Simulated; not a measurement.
Reactions of CH7BO2Si (`CO[SiH2]BO`).

Isolated molecules relaxed with PBE0-D4/def2-TZVP; ΔE leaves out vibrations. CCSD(T)/CBS adds triple-zeta CCSD(T) − MP2 to the extrapolated MP2 energy (def2 sets, frozen cores). This one scheme is used for every species. DFT in def2-TZVPP. For Ga, Ge outer-core shells are correlated without core-valence functions, which leaves a few kJ/mol of doubt a bond. Scalar relativity is left out up to krypton. One conformer a species, not always the lowest.

```json
{"reaction": "`CO[SiH2]BO` + `B[CH2][Ga]([CH3])[F]` → `BC[SiH2]BO` + `C[O][Ga]([CH3])[F]`", "CCSD/CBS(def2) (eV)": "0.56", "HF/CBS(def2) (eV)": "0.59", "B2PLYP (eV)": "0.54", "MP2/CBS(def2) (eV)": "0.56"}
{"reaction": "`CO[SiH2]BO` + `NCS[SiH3]` → `OBCS[SiH3]` + `CO[SiH2]N`", "CCSD/CBS(def2) (eV)": "-1.81", "HF/CBS(def2) (eV)": "-1.91", "B2PLYP (eV)": "-1.78", "MP2/CBS(def2) (eV)": "-1.89"}
{"reaction": "`CO[SiH2]BO` + `[AlH2][SiH]1C[SiH2]1` → `OB[SiH]1C[SiH2]1` + `CO[SiH2][AlH2]`", "CCSD/CBS(def2) (eV)": "0.44", "HF/CBS(def2) (eV)": "0.13", "B2PLYP (eV)": "0.45", "MP2/CBS(def2) (eV)": "0.54"}
{"reaction": "`CO[SiH2]BO` + `OB[CH2][AlH2]` → `CO[SiH2][BH][AlH2]` + `OBCO`", "CCSD/CBS(def2) (eV)": "2.94", "HF/CBS(def2) (eV)": "2.83", "B2PLYP (eV)": "3.02", "MP2/CBS(def2) (eV)": "3.15"}
{"reaction": "`CO[SiH2]BO` + `NCS` → `NBO` + `CO[SiH2]CS`", "CCSD/CBS(def2) (eV)": "-2.27", "HF/CBS(def2) (eV)": "-2.33", "B2PLYP (eV)": "-2.27", "MP2/CBS(def2) (eV)": "-2.37"}
{"reaction": "`CO[SiH2]BO` + `[BH2][Zn][F]` → `B[SiH2]BO` + `C[O][Zn][F]`", "CCSD/CBS(def2) (eV)": "0.88", "HF/CBS(def2) (eV)": "0.90", "B2PLYP (eV)": "0.92", "MP2/CBS(def2) (eV)": "0.92"}
{"reaction": "`CO[SiH2]BO` + `[CH3][Al]([AlH2])[SiH3]` → `[CH3][Al]([SiH3])[BH]O` + `CO[SiH2][AlH2]`", "CCSD/CBS(def2) (eV)": "0.36", "HF/CBS(def2) (eV)": "0.37", "B2PLYP (eV)": "0.36", "MP2/CBS(def2) (eV)": "0.36"}
{"reaction": "`CO[SiH2]BO` + `Cl[SiH2][NH][GeH3]` → `CO[SiH2]N[SiH2]Cl` + `O[BH][GeH3]`", "CCSD/CBS(def2) (eV)": "-0.78", "HF/CBS(def2) (eV)": "-0.76", "B2PLYP (eV)": "-0.74", "MP2/CBS(def2) (eV)": "-0.80"}
{"reaction": "`CO[SiH2]BO` + `O=CCO` → `OB[SiH3]` + `COC(O)C=O`", "CCSD/CBS(def2) (eV)": "1.38", "HF/CBS(def2) (eV)": "1.36", "B2PLYP (eV)": "1.37", "MP2/CBS(def2) (eV)": "1.45"}
{"reaction": "`CO[SiH2]BO` + PH₃ → `CO[SiH2]P` + `BO`", "CCSD/CBS(def2) (eV)": "-0.41", "HF/CBS(def2) (eV)": "-0.44", "B2PLYP (eV)": "-0.39", "MP2/CBS(def2) (eV)": "-0.48"}
```

(1) Give the CCSD(T)/CBS values in the same order. (Best estimate.)

Largest T1 diagnostic: 0.017, for `C[O][Zn][F]`.

## Answers

(1) The program gave: 0.54, -1.78, 0.52, 2.97, -2.25, 0.87, 0.36, -0.77, 1.36, -0.41 eV.

Wall times of runs on species here (4 to 14 atoms): PBE0-D4/def2-TZVPP single point (30 runs), 0.65 to 9.6 s each on 2 to 4 threads, plus one NVIDIA H100 GPU for one of the runs; PBE0-D4/def2-TZVP relaxation (30 runs), 2.5 s to 6.3 min each on 2 to 4 threads, plus one NVIDIA H100 GPU for 3 of the runs; CCSD(T)/def2-TZVPP single point (28 runs), 1 s to 9.1 min each on 2 to 4 threads, plus one NVIDIA H100 GPU for 3 of the runs; PBE0-D4/def2-TZVP vibrational analysis (19 runs), 8.5 s to 6.6 min each on 2 to 4 threads, plus one NVIDIA H100 GPU for one of the runs. They ran on various AMD EPYC, Arm Neoverse and Intel Xeon processors (where recorded). Some hosts and some GPUs were shared, so the times are rough. The program was a development build.
